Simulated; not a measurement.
Q: Successive ionisation energies (eV) of one element, from differences of total energies of ions in their ground configurations, starting at charge 22: 581.18, 612.20, 658.65, 691.12, 723.94, 757.11, 905.40, 940.55, 975.94, 1011.6, 1145.1, 1184.5, 1299.8, 1340.4, 1585.2, 1654.5, 1724.9, 1796.4, 1868.9, 1942.5, 2017.1, 2092.7. All-electron calculation, Dirac Kohn-Sham, PBE, spin-unpolarised, spherical densities, finite nucleus; open shells fill j = l - 1/2 first; Fermi nuclear charge, rms radius 5.8153 fm. Program: a radial shooting solver on a logarithmic mesh with Libxc functionals. Which element is it?

A: Curium (Z = 96). The first species listed is Cm22+ in [Xe] 4f14 5d6, the last Cm43+ in [Kr] 4d10 4f7.

Cost: 23 timed runs behind this took 0.1 to 0.15 s of wall time each (median 0.12 s), on one thread (processor not recorded).
